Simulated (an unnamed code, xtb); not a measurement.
One start, two levels: [ZnI2]+ (intended: bonds Zn1–I2, Zn1–I3), every atom displaced at random, sigma 0.20 A.

```xyz
3

Zn    -0.2441     0.0863     0.0014
I     -2.2641    -0.8510    -0.2872
I      2.5081     0.7647     0.2858
```
Charge +1, spin multiplicity 2.

With GFN2-xTB in xtb the first stationary point (minimum) lies 10.8 kcal/mol below the start; the intended bonds are there; point group D∞h.

**Question.** What does PBE0/def2-TZVP with def2 ECPs, unrestricted as run in the unnamed code give from the same start?

**Answer.** The same connectivity: the first stationary point (minimum) lies 12.3 kcal/mol below the start; the intended bonds are there; point group D∞h.
Bonds (Å): Zn1–I2 2.442, Zn1–I3 2.442; angles (°): I2–Zn1–I3 179.8. Spin–orbit coupling is left out, which matters for heavy atoms. The multiplicity was held at 2; other spin states were not compared, and one may lie lower.
GFN2-xTB: This xTB method has no spin polarisation; the multiplicity only sets the occupations.
PBE0: <S²> = 0.76. Bonds are judged by distance (1.2 times the sum of covalent radii, 1.32 for bridging hydrogen, 1.5 where pieces are held stiffly; atoms across a flat four-ring of two O, N, S or halogen bridges, and doubly bridged s-block atoms, are not joined).
